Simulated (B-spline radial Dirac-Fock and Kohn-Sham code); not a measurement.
# Electron momentum distribution of Fm²⁰⁺: Compton profiles

System: Fm²⁰⁺, configuration [Xe] 4f14 5d10 6s2.

The run's input, task.json:

```json
{"items": [{
  "Z": 100,
  "q": 20,
  "cfg": [[1, 0, 2], [2, 0, 2], [2, 1, 6], [3, 0, 2], [3, 1, 6], [3, 2, 10], [4, 0, 2], [4, 1, 6], [4, 2, 10], [4, 3, 14], [5, 0, 2], [5, 1, 6], [5, 2, 10], [6, 0, 2]],
  "A": 257,
  "rrms": 5.8852,
  "do": ["scatter"],
  "s": [0.0, 0.06, 0.07, 0.09, 0.11, 0.14, 0.17, 0.22, 0.27, 0.33, 0.41, 0.51, 0.64, 0.79, 0.98, 1.22, 1.52, 1.88, 2.34, 2.91, 3.61, 4.49, 5.58],
  "pz": [0, 0.1, 0.14, 0.19, 0.26, 0.35, 0.48, 0.66, 0.9, 1.2, 1.7, 2.3, 3.1, 4.3, 5.9, 8.0, 11.0, 15.0, 21.0, 28.0, 39.0],
  "hv_scatter": [1000, 2000, 5000, 8047.8, 10000, 17479.3, 20000, 100000]
}]}
```

Command: `python xray_run.py task.json out`

Model: the impulse approximation on configuration-average Dirac-Fock orbitals. Program: an atomic code on a B-spline grid. pz is in atomic units of momentum; subshell profiles are per electron, for a selection of subshells; open shells are spread over both j values by their weights.

```csv
pz,J total,J 4p3/2,J 4d3/2,J 4f5/2,J 6s1/2
0,5.277,0.0700,0.0512,0.0401,0.320
0.19,5.259,0.0700,0.0512,0.0401,0.312
0.26,5.243,0.0700,0.0512,0.0401,0.306
0.35,5.217,0.0700,0.0512,0.0401,0.295
0.48,5.167,0.0700,0.0512,0.0401,0.275
0.66,5.080,0.0700,0.0512,0.0401,0.242
0.9,4.943,0.0700,0.0512,0.0401,0.191
1.2,4.759,0.0698,0.0512,0.0401,0.132
1.7,4.471,0.0694,0.0512,0.0401,0.0681
2.3,4.142,0.0680,0.0511,0.0401,0.0493
3.1,3.617,0.0642,0.0508,0.0401,0.0454
4.3,2.775,0.0539,0.0491,0.0398,0.0183
5.9,2.095,0.0354,0.0431,0.0383,0.00808
8,1.601,0.0155,0.0298,0.0331,0.00519
11,1.040,0.00587,0.0122,0.0220,0.00117
15,0.6078,0.00523,0.00318,0.0101,0.000907
21,0.3196,0.00221,0.00217,0.00257,0.000184
28,0.1716,0.000511,0.00157,0.000512,0.000101
39,0.07662,0.000369,0.000508,5.02e-05,5.09e-05
```

J(0) = 5.277. The 5d5/2 subshell gives the largest part, 13 %.

Mean momentum ⟨p⟩ by subshell (a.u.): 1s1/2 132, 2s1/2 46.8, 2p1/2 60.3, 2p3/2 45.6, 3s1/2 22.8, 3p1/2 27.1, 3p3/2 22.7, 3d3/2 27.3, 3d5/2 26.0, 4s1/2 12.3, 4p1/2 13.9, 4p3/2 12.1, 4d3/2 13.7, 4d5/2 13.2, 4f5/2 14.6, 4f7/2 14.3, 5s1/2 6.58, 5p1/2 7.12, 5p3/2 6.37, 5d3/2 6.78, 5d5/2 6.57, 6s1/2 3.98.

Values without a named source are computed, but for edge energies of neutral atoms, which are taken from tables.
